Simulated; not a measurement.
All-electron atom: S VI in [Ne] 3s1. Calculated with a radial shooting solver on a logarithmic mesh with Libxc functionals: non-relativistic Kohn-Sham, LB94 model potential, spin-polarised, spherical densities, point nucleus; open shells are filled with parallel spins first.

Radial electron density D(r) = 4 pi r^2 rho(r):

r (bohr)  D(r) (e/bohr)  spin D(r)
0.01125           2.968     0.0173
0.01259           3.559     0.0207
0.01419           4.299     0.0250
0.01587           5.097     0.0295
0.0179            6.075     0.0350
0.02002           7.104     0.0407
0.02257           8.328     0.0474
0.02525           9.570     0.0540
0.02846           10.99     0.0612
0.03184           12.35     0.0677
0.0359            13.82     0.0741
0.04047           15.21     0.0793
0.04527           16.38     0.0823
0.05104           17.39     0.0831
0.05709           18.05     0.0807
0.06437           18.37     0.0746
0.072             18.27     0.0655
0.08118           17.72     0.0526
0.0908            16.85     0.0390
0.1024            15.65     0.0250
0.1145            14.42     0.0156
0.1291            13.22     0.0136
0.1444            12.39     0.0230
0.1628            11.99     0.0486
0.1821            12.18     0.0881
0.2053            12.95      0.145
0.2297            14.08      0.205
0.259             15.44      0.267
0.2896            16.56      0.308
0.3266            17.24      0.321
0.3653            17.16      0.295
0.4118            16.19      0.228
0.4643            14.36      0.133
0.5194            12.07     0.0476
0.5856            9.359   -0.00506
0.655             6.912     0.0140
0.7385            4.691      0.126
0.826             3.150      0.306
0.9314            2.082      0.539
1.042             1.521      0.738
1.175             1.205      0.873
1.314             1.023      0.892
1.481            0.8385      0.797
1.657            0.6446      0.633
1.868            0.4311      0.428
2.089            0.2587      0.258
2.356            0.1271      0.127
2.635           0.05523     0.0552
2.971           0.01848     0.0185
3.323          0.005403    0.00540
3.747          0.001129    0.00113
4.191         0.0002027   0.000203

D(r) has 2 maxima, at r = 0.0659, 0.343 bohr, and minima at 0.165 bohr, inside which lie 2.20 electrons.

The calculation behind this needed 2 s (wall time) on one thread (processor not recorded).
